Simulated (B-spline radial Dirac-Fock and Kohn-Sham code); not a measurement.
**Core and valence levels of Hs⁹⁵⁺**

System: the Hs⁹⁵⁺ ion, configuration [Ne] 3s2 3p1 (predicted ground configuration); nuclear rms radius 5.9666 fm (A = 269).

The run's input, task.json:

```json
{"items": [{
  "Z": 108,
  "q": 95,
  "cfg": [[1, 0, 2], [2, 0, 2], [2, 1, 6], [3, 0, 2], [3, 1, 1]],
  "A": 269,
  "rrms": 5.9666,
  "do": ["binding"]
}]}
```

Command: `python xray_run.py task.json out`

Model: ΔSCF Dirac-Fock with Breit, self-energy and vacuum polarisation, finite nucleus, configuration average. Program: a B-spline atomic structure program. Correlation and solid-state effects are left out. Energies are counted from the vacuum level.

All terms are in eV, carry their sign (relaxation lowers the binding energy) and add up to the binding energy; ⟨r⟩ is the mean radius of the orbital in the initial state.

```
subshell  −ε (Koopmans)  relaxation    Breit  self-energy  vacuum polarisation  binding energy  ⟨r⟩ (bohr)
       K       185126.7      -40.73  -828.60      -687.09               224.19               ?       0.011
      L1        45137.2       -6.34  -108.79      -130.92                42.55         44933.7       0.043
      L2        44219.0      -10.54  -185.25       -26.35                 9.47         44006.3       0.034
      L3        35168.0       -5.38   -76.70       -13.42                -0.87         35071.7       0.046
      M1        18054.9       -0.54   -28.24       -34.72                11.59         18003.0       0.107
    M2,3        16099.1       -0.48   -27.42        -6.21                 0.85         16065.9       0.117
```

Q: Which binding energy belongs in the row of K?

A: 183794.5 eV, the sum of the terms in that row (to rounding).

For the deepest level, K (1s), the Breit terms make up -0.451 % of the binding energy, QED -0.252 % and orbital relaxation -0.022 %.

Going to the tabulated ground configuration of the next ion removes an electron from M2,3 (3p), computed at 16065.9 eV. NIST lists 17700 ± 400 eV as the ionisation energy of this species (theoretical), +1634.14 eV from the computed value. Where a p, d or f shell is open in either ion the computed value averages over both j values and all terms, while the table refers to the lowest levels; that difference holds spin-orbit splitting (largest in heavy or highly charged ions), term energies where several electrons share open shells, and correlation, and it can reach 10 % or more.
